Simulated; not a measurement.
All values below come from frozen-core CCSD(T)/cc-pVTZ // TPSSh-D3(BJ)/def2-TZVP. The geometry is that of the parent before the electron was removed.

Input:
```yaml
crystal:
  periodic: [false, false, false]
  atoms:
    - { symbol: C, position_ang: [-1.462688, -0.290693, 1.139243] }
    - { symbol: C, position_ang: [-1.277974, -0.311487, -0.384822] }
    - { symbol: Si, position_ang: [0.191358, 0.710729, -0.990724] }
    - { symbol: Si, position_ang: [2.216628, -0.05021, -0.082457] }
    - { symbol: H, position_ang: [-1.597837, 0.729432, 1.508213] }
    - { symbol: H, position_ang: [-0.59367, -0.711669, 1.651758] }
    - { symbol: H, position_ang: [-2.338169, -0.871772, 1.440498] }
    - { symbol: H, position_ang: [-2.179458, 0.068601, -0.878338] }
    - { symbol: H, position_ang: [-1.150489, -1.3416, -0.73526] }
    - { symbol: H, position_ang: [0.000791, 2.13486, -0.606903] }
    - { symbol: H, position_ang: [0.277508, 0.651644, -2.473601] }
    - { symbol: H, position_ang: [2.222258, 0.080148, 1.396579] }
    - { symbol: H, position_ang: [2.427183, -1.482808, -0.413625] }
    - { symbol: H, position_ang: [3.364153, 0.723713, -0.617727] }
basis:
  gaussian: { orbitals: cc-pVTZ }
correlation:
  method: ccsd_t
total_charge: 1
magnetization:
  spin_polarized: true
  initial_magnetization: 1
```

Output:

```
Functional definition: HF
1497 factors; integrals over basis functions are off by at most 1.3e-3 eV
mean field evaluation 1: about -17930.0949 eV, gradient 3.1e1 eV
mean field evaluation 2: about -17930.1026 eV, gradient 3.1e1 eV
mean field evaluation 4: about -17935.7280 eV, gradient 3.2e0 eV
mean field evaluation 8: about -17935.8764 eV, gradient 2.5e-1 eV
mean field evaluation 16: about -17934.4285 eV, gradient 1.5e1 eV
mean field evaluation 32: about -17935.6813 eV, gradient 8.6e-1 eV
mean field evaluation 64: about -17935.6324 eV, gradient 5.8e-1 eV
mean field evaluation 96: about -17935.8023 eV, gradient 4.8e-1 eV
mean field evaluation 128: about -17932.6135 eV, gradient 2.8e0 eV
mean field -17935.88237350 eV, -659.1315198484 hartree, gradient 2.8e-6 eV, S^2 0.761122; 5 other end points of the search recorded, 0 dependent functions left out
12 core orbitals not correlated
reference -17935.88237350 eV, -659.1315198484 hartree; 13, 12 occupied and 243, 244 virtual orbitals, 1497 factors
second order -15.97792274 eV of doubles, -0.00000000 eV of singles
cycle   1  -17.23480734 eV  change    -1.3e0 eV  update   9.9e-2
cycle   2  -17.81690420 eV  change   -5.8e-1 eV  update   3.4e-2
cycle   3  -17.89447151 eV  change   -7.8e-2 eV  update   1.8e-2
cycle   4  -17.88879129 eV  change    5.7e-3 eV  update   8.5e-3
cycle   5  -17.88781004 eV  change    9.8e-4 eV  update   7.1e-3
cycle   6  -17.88981950 eV  change   -2.0e-3 eV  update   5.3e-3
cycle   7  -17.89136280 eV  change   -1.5e-3 eV  update   3.6e-3
cycle   8  -17.89359868 eV  change   -2.2e-3 eV  update   2.3e-3
cycle   9  -17.89376227 eV  change   -1.6e-4 eV  update   1.4e-3
cycle  10  -17.89335235 eV  change    4.1e-4 eV  update   8.4e-4
cycle  11  -17.89354811 eV  change   -2.0e-4 eV  update   4.9e-4
cycle  12  -17.89365699 eV  change   -1.1e-4 eV  update   2.3e-4
cycle  13  -17.89379128 eV  change   -1.3e-4 eV  update   1.1e-4
cycle  14  -17.89382770 eV  change   -3.6e-5 eV  update   5.4e-5
cycle  15  -17.89377640 eV  change    5.1e-5 eV  update   2.9e-5
cycle  16  -17.89377493 eV  change    1.5e-6 eV  update   1.7e-5
perturbative correction -0.66647573 eV, -0.0244925314 hartree
Total energy: -17954.44262416 eV, -659.8135964796 hartree
```

Cost: roughly 110 core-minutes.
